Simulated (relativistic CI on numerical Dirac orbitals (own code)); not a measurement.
## Electric-dipole transitions in Lv⁴⁷⁺

Computed by Dirac-Coulomb-Breit CI, separate exchange-only KLI orbitals for each configuration, model QED (radiative potential, 1s self-energy scaled to tabulated hydrogen-like ionisation energies up to Z = 110 and extrapolated), unscaled Slater integrals (own radial code, finite nucleus).

Configurations in the expansion (outside the closed core [Kr] 4d10 4f14): 5s²5p⁶5d, 5s²5p⁶5f, 5s²5p⁵5d², 5s²5p⁶5g, 5s²5p⁵5d5f, 5s²5p⁶6s, 5s5p⁶5d², 5s²5p⁵5d5g, 5s²5p⁶6p, 5s5p⁶5d5f, 5s²5p⁵5d6s, 5s²5p⁶6d, 5s5p⁶5d5g, 5s²5p⁶6f, 5s²5p⁵5d6p, 5s²5p⁶7s, 5s²5p⁶6g, 5s²5p⁶7p, 5s5p⁶5f6s, 5s²5p⁵5d6d, 5p⁶5d³, 5p⁵5d⁴, 5p⁵5d³5f, 5p⁶5d5f², 5p⁶5f³, 5p⁵5d²5f², 5p⁶5f²5g, 5p⁵5d5f³, 5p⁶5f²6s, 5s5p⁶5f², 5s5p⁵5f³. Double excitations out of closed p, d and f shells are left out; levels of such configurations are missing from the list, as are those of other unlisted configurations, and high levels can miss mixing partners. These lack a partner that the ground configuration has and come out too high: 5s²5p⁵5d5g, 5s²5p⁵5d6s, 5s²5p⁵5d6p, 5s²5p⁵5d6d, 5s²5p⁶6p.

```tsv
λ vac (Å)	Lower	Upper	A (s⁻¹)	E lower (10³ cm⁻¹)	E upper (10³ cm⁻¹)
21.506	5s²5p⁶5d ²D5/2 [2]	5s²5p⁵5d6s ²D°5/2 [142]	6.29e+12	419.4	5069.4
21.623	5s²5p⁶5d ²D3/2 [1]	5s²5p⁵5d6s ²D°3/2 [126]	8.37e+12	0.0	4624.7
21.638	5s²5p⁶5d ²D3/2 [1]	5s²5p⁵5d6s ²F°5/2 [125]	6.51e+12	0.0	4621.4
21.760	5s²5p⁶5d ²D5/2 [2]	5s²5p⁵5d6s ²F°7/2 [137]	6.02e+12	419.4	5015.1
23.344	5s²5p⁶5d ²D3/2 [1]	5s²5p⁵5d² ²D°3/2 [94]	1.93e+13	0.0	4283.8
23.436	5s²5p⁶5d ²D5/2 [2]	5s²5p⁵5d² ²P°3/2 [129]	1.28e+13	419.4	4686.4
23.475	5s²5p⁶5d ²D5/2 [2]	5s²5p⁵5d² ²F°7/2 [128]	1.27e+13	419.4	4679.2
23.570	5s²5p⁶5d ²D5/2 [2]	5s²5p⁵5d² ²D°5/2 [127]	1.29e+13	419.4	4662.1
26.501	5s²5p⁵5d² ²H°11/2 [13]	5s5p⁶5d² ²G9/2 [165]	7.08e+12	1885.1	5658.6
26.551	5s²5p⁵5d² ²G°7/2 [6]	5s5p⁶5d² ⁴F5/2 [152]	8.73e+12	1470.0	5236.3
26.616	5s²5p⁵5d² ⁴G°9/2 [9]	5s5p⁶5d² ⁴F7/2 [161]	7.09e+12	1851.4	5608.5
42.365	5s²5p⁶5d ²D3/2 [1]	5s²5p⁶5f ²F°5/2 [28]	4.91e+12	0.0	2360.5
42.520	5s²5p⁵5d² ⁴F°5/2 [5]	5s²5p⁵5d5f ⁴G7/2 [48]	2.04e+12	1461.3	3813.1
42.597	5s²5p⁵5d² ⁴D°3/2 [3]	5s²5p⁵5d5f ⁴F5/2 [45]	2.30e+12	1431.1	3778.7
42.744	5s²5p⁵5d² ²G°7/2 [6]	5s²5p⁵5d5f ²H9/2 [47]	3.39e+12	1470.0	3809.5
43.051	5s²5p⁵5d² ⁴D°1/2 [4]	5s²5p⁵5d5f ⁴F3/2 [44]	2.65e+12	1446.9	3769.7
43.120	5s²5p⁵5d² ²G°9/2 [19]	5s²5p⁵5d5f ²H11/2 [91]	2.94e+12	1945.6	4264.7
43.225	5s²5p⁵5d² ²H°11/2 [13]	5s²5p⁵5d5f ²I13/2 [80]	3.18e+12	1885.1	4198.6
43.331	5s²5p⁵5d² ⁴G°9/2 [9]	5s²5p⁵5d5f ²H11/2 [72]	2.06e+12	1851.4	4159.2
43.463	5s²5p⁵5d² ²G°7/2 [14]	5s²5p⁵5d5f ²H9/2 [78]	2.04e+12	1890.4	4191.2
47.538	5s²5p⁶5f ²F°5/2 [28]	5s²5p⁵5d5f ²G7/2 [111]	5.60e+12	2360.5	4464.0
47.623	5s²5p⁶5d ²D5/2 [2]	5s²5p⁵5d² ²D°5/2 [33]	3.89e+12	419.4	2519.3
47.942	5s²5p⁶5d ²D5/2 [2]	5s²5p⁶5f ²F°7/2 [32]	3.16e+12	419.4	2505.3
48.065	5s²5p⁵5d² ⁴F°9/2 [26]	5s²5p⁵5d5f ²H11/2 [105]	2.84e+12	2304.5	4385.0
48.189	5s²5p⁶5d ²D5/2 [2]	5s²5p⁵5d² ²P°3/2 [31]	2.79e+12	419.4	2494.6
48.232	5s²5p⁵5d² ⁴G°11/2 [23]	5s²5p⁵5d5f ⁴H13/2 [100]	2.96e+12	2267.8	4341.1
48.688	5s²5p⁶5d ²D3/2 [1]	5s²5p⁵5d² ²D°3/2 [21]	2.77e+12	0.0	2053.9
49.480	5s²5p⁶5f ²F°7/2 [32]	5s²5p⁵5d5f ²G9/2 [115]	5.07e+12	2505.3	4526.3
49.741	5s²5p⁶5d ²D3/2 [1]	5s²5p⁵5d² ²F°5/2 [20]	1.13e+12	0.0	2010.4
50.192	5s²5p⁵5d² ⁴G°9/2 [9]	5s²5p⁵5d5f ²H11/2 [52]	1.05e+12	1851.4	3843.7
```

Terms are leading LS components. Brackets give the number of a level in order of energy, since labels repeat. The list gives strong lines, with weight on those to low levels, without lines whose two gauges differ by over a factor of 2.5, among the lowest 400 of 7639 levels, so that lines to higher ones, which can be the strongest, are missing. Levels whose partners in the same complex of configurations lie outside the list can be far off, and so can their lines. Rates are taken at the computed energies, electric ones in the length gauge.

At this charge energies of transitions that change n are usually good to better than 1 %, and those within a shell (Δn = 0) to a few per cent.

LS names give the leading component of a level, which can be under half, so a name can repeat, a term be missing and a line seem to break the LS rules.

Run time: the calculation behind this took 14 s (wall time) on one thread of Intel Xeon Platinum 8488C (Sapphire Rapids). The host was shared with other jobs, which can slow a run.
